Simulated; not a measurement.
Values are calculated unless marked as measured or tabulated.
Es IV, 96 electrons, occupied as [Rn] 5f9 6d1 (not the ground configuration). Code: a radial shooting solver on a logarithmic mesh with Libxc functionals. Model: non-relativistic Kohn-Sham, BP86, spin-polarised, spherical densities, point nucleus; open shells are filled with parallel spins first (spin-orbit coupling, left out, can overturn this in heavy ions); relativity is left out, which matters for an element this heavy. Some entries of the table are withheld. Estimate them.

orbital  occ.  eigenvalue (eV)  <r^2> (bohr^2)  <r> (bohr)
1s down     1        -117031.6       0.0003113     0.01527
1s up       1        -117031.6       0.0003113     0.01527
2s up       1        -20628.97        0.004753     0.06371
2s down     1        -20628.86        0.004753     0.06371
2p up       3        -20010.72        0.003482     0.05368
2p down     3        -20010.65        0.003482     0.05368
3s up       1        -5348.427         0.02831      0.1577
3s down     1        -5347.378         0.02831      0.1577
3p up       3        -5040.822         0.02573      0.1493
3p down     3        -5039.856         0.02573      0.1493
3d up       5        -4465.591         0.01933      0.1290
3d down     5        -4464.867         0.01933      0.1289
4s up       1        -1423.856          0.1240      0.3321
4s down     1        -1423.455          0.1239      0.3321
4p up       3        -1278.057          0.1234      0.3303
4p down     3        -1277.628          0.1234      0.3303
4d up       5        -1005.101          0.1202      0.3238
4d down     5        -1004.585          0.1202      0.3238
4f up       7        -624.0538          0.1081      0.3055
4f down     7        -623.2448          0.1081      0.3055
5s up       1        -338.3498          0.5025      0.6711
5s down     1        -335.1038          0.5012      0.6702
5p up       3        -279.0859          0.5406      0.6946
5p down     3        -275.7477          0.5392      0.6936
5d up       5        -173.8094          0.6480      0.7564
5d down     5        -170.3204          0.6471      0.7556
6s up       1         -69.6336           2.423         (1)
6s down     1         -67.3658           2.463         (2)
6p up       3         -52.3403           2.978       1.632
6p down     3         -50.3633           3.038       1.648
5f up       7         -48.9335           1.150      0.9861
5f down     2         -45.5369           1.176      0.9950
6d up       1         -26.9790           5.272         (3)
6d down     0         -25.5990           5.481         (4)

Answer. 
(1) 6s up <r> (bohr): 1.475
(2) 6s down <r> (bohr): 1.487
(3) 6d up <r> (bohr): 2.158
(4) 6d down <r> (bohr): 2.198

The calculation behind this took 0.26 s (wall time) on one thread (processor not recorded).
